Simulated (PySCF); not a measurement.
The complex [V(CN)6]3- (charge -3) contains V(III), shell d2. The structure is a model geometry with rigid ligands and bond lengths from ionic radii, not a minimum; coordination octahedral, point group Oh, metal–donor distances 2.04 Å.

The d shell alone is too small an active space for [V(CN)6]3- (an active orbital has only 0.69 squared overlap with the free ion's shell): its levels, fitted parameters, g values and moments show what this model gives and aren't sound predictions.

Method (PySCF 2.14, density fitting): CASSCF(2,5) with orbitals averaged over all microstates of the shell, strongly contracted NEVPT2 on the averaged canonical orbitals; basis x2c-TZVPall on the metal, x2c-SVPall elsewhere; spin-free X2C; IEF-PCM water; spin-orbit coupling by state interaction with the mean-field operator over all roots.

CASSCF energies above the lowest CASSCF root:

```csv
state,CASSCF / cm⁻¹
3T1g,0
1T2g,11745
1Eg,11972
1A1g,26926
3T2g,26993
3T1g,37650
1T2g,39625
1T1g,42977
3A2g,55730
1Eg,69198
1A1g,84666
```

Q: How does dynamic correlation (SC-NEVPT2) move these states?

A: 
| state | NEVPT2 / cm⁻¹ | shift / cm⁻¹ |
| --- | --- | --- |
| 3T1g | 0 | 0 |
| 1T2g | 9629 | -2116 |
| 1Eg | 9759 | -2214 |
| 1A1g | 21756 | -5171 |
| 3T2g | 32215 | +5222 |
| 3T1g | 39909 | +2259 |
| 1T2g | 42673 | +3049 |
| 1T1g | 45603 | +2626 |
| 3A2g | 65407 | +9678 |
| 1Eg | 76498 | +7300 |
| 1A1g | 87064 | +2398 |

The ground state is orbitally degenerate in this regular structure, which would distort (Jahn–Teller). NEVPT2 lifts 3T2g from 26993 to 32215 cm⁻¹; on the d shell alone it tends to overshoot states that fill the eg-type orbitals. NEVPT2 on the d shell alone tends to put d–d bands too high for such charged or covalently bound ions.

Timing: the PySCF run behind this (13 atoms in its input) needed 24 s on one thread of AMD EPYC 9R14, with a peak memory of 0.61 GiB. The host was shared with other jobs, which can slow a run.
